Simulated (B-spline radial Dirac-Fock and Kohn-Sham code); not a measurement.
5s photoionisation of Ra⁺ near threshold

System: the Ra⁺ ion in the configuration 1s2 2s2 2p6 3s2 3p6 3d10 4s2 4p6 4d10 4f14 5s2 5p6 5d10 6s2 6p6 6d1 (not the ground configuration). The computed 5s threshold is 269.8 eV; without correlation, outer thresholds are uncertain by 1 to 2 eV. With an open shell the threshold is an average over the terms of the final ion.

Input file task.json (cfg lists n, l and occupation; rrms is the nuclear radius in fm):

```json
{"items": [{
  "Z": 88,
  "q": 1,
  "cfg": [[1, 0, 2], [2, 0, 2], [2, 1, 6], [3, 0, 2], [3, 1, 6], [3, 2, 10], [4, 0, 2], [4, 1, 6], [4, 2, 10], [4, 3, 14], [5, 0, 2], [5, 1, 6], [5, 2, 10], [6, 0, 2], [6, 1, 6], [6, 2, 1]],
  "A": 226,
  "rrms": 5.7211,
  "do": ["binding", "quiet", "photo", "scan"],
  "hv": [40.3, 337.0, 487.0, 600, 800, 1950.0, 2020.0, 2090.0, 2660.0, 5414.7, 6000, 17479.3, 22162.9, 25600.0, 40000, 100000]
}]}
```

Run with: `python xray_run.py task.json out`

Model: the independent-particle Dirac-Slater model, thresholds from Dirac-Fock. Program: a B-spline atomic structure program. Interchannel coupling and autoionising resonances are not included, so magnitudes near threshold are approximate.

| kinetic energy (eV) | σ (Mb) | β |
| --- | --- | --- |
| 1.5 | 0.0579 | 0.45 |
| 2.3 | 0.0581 | 0.46 |
| 3.7 | 0.0584 | 0.48 |
| 5.7 | 0.0588 | 0.50 |
| 9.0 | 0.0590 | 0.53 |
| 14.0 | 0.0588 | 0.58 |
| 21.9 | 0.0575 | 0.65 |
| 34.2 | 0.0554 | 0.74 |
| 53.5 | 0.0535 | 0.87 |
| 83.7 | 0.0508 | 1.02 |
| 130.9 | 0.0461 | 1.18 |
| 204.6 | 0.0399 | 1.34 |
| 319.9 | 0.0321 | 1.49 |

The cross section shows no minimum in this range. Its largest value, 0.0590 Mb, lies 9 eV above threshold. β ranges from 0.45 (at 1.5 eV) to 1.55.
